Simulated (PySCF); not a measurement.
# Calculated NMR data

PySCF calculation with shielding tensors at PBE0/pcSseg-1 (GIAO) and structure optimised with GFN2-xTB; no solvent model, non-relativistic Hamiltonian, equivalent nuclei averaged, one conformer.

Scale: 1H (31.72 ppm) and 13C (186.93 ppm) against TMS (reference shieldings calculated alike). Splittings of carbon signals by F and P are missing where no couplings were computed. Where no couplings were computed, multiplicities follow the n + 1 count of equivalent neighbours, and m marks all less simple cases (inequivalent or close neighbours, rings, F or P nearby). Shifts are as computed. Against solution values, carbons near 30 ppm lie about +3 ppm off and those near 130 ppm about +5 ppm; carbons on Cl a further +6 ppm. Of 1211 compounds with measured shifts, 218 miss one by over three times the rms of a fit or turn the order of signals round; such compounds aren't used in these exercises. Carbons bonded to Cl come out too deshielded. OH and NH positions are gas-phase values without hydrogen bonding to other molecules.

**1.** SMILES Oc1ccc(C(F)=C(F)F)c(Cl)c1, C8H4ClF3O. 1H NMR (400 MHz, computed): δ 7.76 (m, 1H), 7.32 (s, 1H), 6.71 (d, 1H), 4.61 (br s, 1H). 13C{1H} NMR (computed): δ 167.1 (C), 164.9 (C), 146.3 (C), 136.6 (CH), 136.0 (C), 125.0 (C), 121.9 (CH), 116.5 (CH).

**2.** SMILES C=C(C(=O)Cl)C(C)(C)C, C7H11ClO. 1H NMR (400 MHz, computed): δ 6.78 (br s, 1H), 6.27 (br s, 1H), 1.25 (s, 9H). 13C{1H} NMR (computed): δ 179.9 (C), 165.1 (C), 137.3 (CH2), 39.6 (C), 30.3 (CH3).

**3.** SMILES C=C[C@H](C(=O)Cl)C(C)C, C7H11ClO. 1H NMR (400 MHz, computed): δ 5.85 (m, 1H), 5.77 (m, 1H), 5.76 (m, 1H), 2.92 (m, 1H), 2.00 (m, 1H), 1.05 (d, 3H), 0.90 (d, 3H). 13C{1H} NMR (computed): δ 185.7, 144.8, 130.8, 76.5, 34.8, 22.5, 22.2.

Timing: 3 timed runs behind this (PBE0/pcSseg-1 NMR shielding; inputs of 17 to 20 atoms) took 36 s to 2 min of wall time each, on one thread of Arm Neoverse V2 (where recorded). Some hosts were shared, so the times are rough.
